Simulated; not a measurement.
Reactions of `C=C(F)N[SiH3]`.

Calculated with an electronic-structure code (gas phase, PBE0-D4/def2-TZVP geometries, no zero-point term in ΔE). CCSD(T)/CBS is the MP2 limit (def2-TZVPP, def2-QZVPP) plus CCSD(T) − MP2 in def2-TZVPP, frozen cores. This one scheme is used for every species. Functionals use def2-TZVPP. B3LYP here is the variant with VWN-RPA as its local correlation; programs differ in this. For Br outer-core shells are correlated without core-valence functions, which leaves a few kJ/mol of doubt a bond. Scalar relativity is left out up to krypton. Each species was taken in one conformer, which may not be the lowest. Close contacts that the SMILES don't draw, and that count in the energies: Si···N 2.29 Å in `FC1NC[SiH2]1`.

| reaction | ωB97M-V (kcal/mol) | r2SCAN-D4 (kcal/mol) | CCSD/CBS(def2) (kcal/mol) | B3LYP-D4 (kcal/mol) |
| --- | --- | --- | --- | --- |
| `C=C(F)N[SiH3]` → `N/C(F)=C/[SiH3]` | 8.6 | 7.7 | 9.5 | 8.9 |
| `C=C(F)N[SiH3]` + `CO[Si]Br` → `[SiH3]O[Si]Br` + `C=C(F)NC` | -15.6 | -15.3 | -16.5 | -15.4 |
| `C=C(F)N[SiH3]` → `FC1NC[SiH2]1` | 21.4 | 23.2 | 22.4 | 24.6 |
| `C=C(F)N[SiH3]` → `C=C(F)[SiH2]N` | -5.4 | -4.0 | -6.8 | -4.8 |
| `C=C(F)N[SiH3]` + `C[SiH](O)O[SiH3]` → `O[SiH]([SiH3])O[SiH3]` + `C=C(F)NC` | 35.9 | 33.8 | 35.5 | 33.3 |
| `C=C(F)N[SiH3]` + `CS[SiH2]S` → `[SiH3]S[SiH2]S` + `C=C(F)NC` | 2.8 | 2.2 | 3.0 | 2.9 |
| `C=C(F)N[SiH3]` → `C[C@@H]1N[Si@@H]1F` | -28.4 | -28.0 | -30.5 | -25.2 |
| `C=C(F)N[SiH3]` + H₂ → `C=CN[SiH3]` + H–F | -15.6 | -14.0 | -20.1 | -16.0 |
| `C=C(F)N[SiH3]` + HBr → `C=C(F)Br` + `N[SiH3]` | 10.0 | 10.1 | 9.4 | 10.1 |
| `C=C(F)N[SiH3]` + `C[SiH2][SiH](F)Cl` → `F[SiH](Cl)[SiH2][SiH3]` + `C=C(F)NC` | 28.4 | 26.1 | 27.9 | 26.6 |

(1) Give the CCSD(T)/CBS values in the same order. (An estimate is asked.)

Largest T1 diagnostic: 0.013, for `O[SiH]([SiH3])O[SiH3]`.

## Answers

(1) The calculation gave: 9.1, -16.3, 21.9, -6.9, 35.0, 2.7, -30.6, -19.5, 8.8, 27.4 kcal/mol.

Wall times of runs on species here (2 to 13 atoms): PBE0-D4/def2-TZVPP single point (20 runs), 0.05 to 10 s each on 2 to 4 threads, plus one NVIDIA H100 GPU for one of the runs; PBE0-D4/def2-TZVP vibrational analysis (12 runs), 0.15 s to 2.8 min each on 2 to 4 threads, plus one NVIDIA H100 GPU for 2 of the runs. They ran on various AMD EPYC, Arm Neoverse and Intel Xeon processors (where recorded). Some hosts and some GPUs were shared with other jobs. The program was a development build.
